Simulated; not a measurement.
The nuclear charge of the lawrencium ion Lr+ is varied continuously with 102 electrons held in [Rn] 5f14 7s2. Method: Dirac Kohn-Sham, PBEsol, spin-unpolarised, spherical densities, finite nucleus; Fermi nuclear charge, rms radius 5.95 fm (estimated from 0.836 A^(1/3) + 0.57 fm); computed with a radial shooting solver on a logarithmic mesh with Libxc functionals. By the Hellmann-Feynman theorem dE/dZ = E(electron-nucleus)/Z, the electronic potential at the nucleus (averaged over a nucleus of fixed radius).

Z	E (hartree)	E(electron-nucleus)/Z (hartree)	HOMO	e(HOMO) (eV)	<r> HOMO (bohr)
102.5	-37231.8034	-966.951	7s1/2	-7.610	3.416
103	-37717.6245	-976.347	7s1/2	-11.491	3.173
103.5	-38208.1658	-985.833	7s1/2	-15.746	2.983
104	-38703.4736	-995.414	7s1/2	-20.336	2.826

The central difference of E at Z = 103 is -976.362 hartree, to compare with the third column; the second derivative is -18.9 hartree.

Time and hardware: 4 timed runs behind this needed 0.22 s of wall time each, on one thread (processor not recorded).
